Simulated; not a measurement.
The same path of C2H6AlCl + H2 (12 atoms, charge 0, multiplicity 1) was run twice with different band settings. Lost on the way: H11–H12. Made: Al1–H11, Cl2–H12.

Level of theory: RKS B3LYP-D4/6-31G*.

Relaxed end points:

```xyz
12
Properties=species:S:1:pos:R:3
Al -0.001 -0.290 -0.018
Cl -0.020 -0.841 2.048
C 1.752 -0.110 -0.862
H 2.091 -1.077 -1.258
H 1.731 0.591 -1.705
H 2.514 0.229 -0.152
C -1.749 -0.096 -0.871
H -2.278 -1.058 -0.899
H -2.389 0.596 -0.310
H -1.674 0.272 -1.901
H 0.100 2.661 0.485
H 0.078 2.386 1.176
```

```xyz
12
Properties=species:S:1:pos:R:3
Al 0.024 0.796 -0.503
Cl 0.003 0.086 2.229
C 1.727 -0.069 -0.983
H 1.676 -1.164 -0.919
H 2.009 0.172 -2.018
H 2.557 0.263 -0.347
C -1.712 0.003 -0.987
H -1.713 -1.092 -0.894
H -2.535 0.390 -0.374
H -1.966 0.226 -2.034
H 0.057 2.316 0.011
H 0.027 1.338 2.552
```

Common settings: climbing image yes; spring 5.0 eV/Å²; optimiser quadratic models (default); start path through a guess of the saddle point; force threshold 0.05 eV/Å; end points relaxed.

| run | movable images | iteration limit |
| --- | --- | --- |
| 1 | 7 | 47 |
| 2 | 2 | 60 |

**Question.** What does each run give, and how far can it be trusted?

**Answer.** Run 1: converged after 10 iterations, highest image 1.672 eV above the first end. A vibrational analysis at the climbing image gives one clearly imaginary mode, 383i cm⁻¹: a first-order saddle point.
Run 2: converged after 6 iterations, highest image 1.672 eV above the first end. Neighbouring images differ by up to 1.5 eV, so the band resolves the path poorly. Another band between the same ends (7 images) ends at a top of the same energy, where a vibrational analysis finds 1 clearly imaginary mode. So few images can step over the top or miss a turn of the path.
The orbitals stay closed-shell, which can raise the energy where a bond breaks towards radicals; this wasn't checked here.

Wall times: B3LYP-D4/6-31G* relaxation (2 runs, 12 atoms), 74 s to 2.4 min each; B3LYP-D4/6-31G* path search (2 runs, 12 atoms), 78 s to 7.2 min each; B3LYP-D4/6-31G* vibrational analysis, 4.9 min. They ran on 2 threads of Intel Xeon at 2.5 GHz (Skylake/Cascade Lake). Launch command: `dft run input.yaml --threads 2 --pin off --max-ram 3072MiB --backend cpu --events-out ev --progress --plain --runs-dir out`. This isn't a like-for-like benchmark. The hosts were shared with other jobs. The program was a development build.
